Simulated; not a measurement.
`[CH3][GaH][SiH3]` and `[CH3][Ga]([SiH3])[SH]` differ in one atom or group.

PBE0-D4/def2-TZVP geometries, multiplicity 1. Each molecule was computed in one conformer, which needn't be the lowest.

Scalar relativity is left out up to krypton.

| property | `[CH3][GaH][SiH3]` |
| --- | --- |
| HOMO–LUMO gap (PBE0/def2-TZVPP) / eV | 5.56 |
| HOMO–LUMO gap (B3LYP/def2-TZVPP) / eV | 5.10 |
| HOMO energy (PBE0/def2-TZVPP) / eV | -7.34 |
| size of the dipole moment (B3LYP/def2-TZVPP) / D | 0.86 |
| LUMO energy (ωB97M-V/def2-TZVPP) / eV | -0.08 |
| size of the dipole moment (ωB97M-V/def2-TZVPP) / D | 0.84 |

Q: Give the same properties after the change, and the shifts. (Estimate.)

A: The calculation gave: 
```
                                          property  `[CH3][Ga]([SiH3])[SH]`  shift
              HOMO–LUMO gap (PBE0/def2-TZVPP) / eV                     6.07   0.51
             HOMO–LUMO gap (B3LYP/def2-TZVPP) / eV                     5.61   0.51
                HOMO energy (PBE0/def2-TZVPP) / eV                    -7.54  -0.20
  size of the dipole moment (B3LYP/def2-TZVPP) / D                     1.85   0.99
             LUMO energy (ωB97M-V/def2-TZVPP) / eV                     0.25   0.33
size of the dipole moment (ωB97M-V/def2-TZVPP) / D                     1.87   1.03
```

With PBE0 the HOMO falls by 0.20 eV and the LUMO rises by 0.31 eV, so the gap widens by about 0.51 eV. PBE moves the HOMO by -0.11 eV and ωB97M-V by -0.27 eV. Dipoles are sizes alone; their direction can turn.

B3LYP here is the variant with VWN-RPA as its local correlation; programs differ in this.

Positive LUMOs are unbound, so they and the gaps depend on the basis.

Wall-clock times of runs on species here (10 to 11 atoms): PBE0-D4/def2-TZVPP single point (2 runs), 3.3 to 4.9 s each on 2 to 4 threads; B97M-V/def2-TZVPP single point, 13 s on 2 threads; wB97M-V/def2-TZVPP single point (2 runs), 12 to 16 s each on 2 to 4 threads; PBE0-D4/def2-TZVP relaxation (2 runs), 23 to 46 s each on 2 to 4 threads; PBE0-D4/def2-TZVP vibrational analysis, 2.5 min on 2 threads. The processor was Arm Neoverse V2 (where recorded). Some hosts were shared, and the program was a development build.
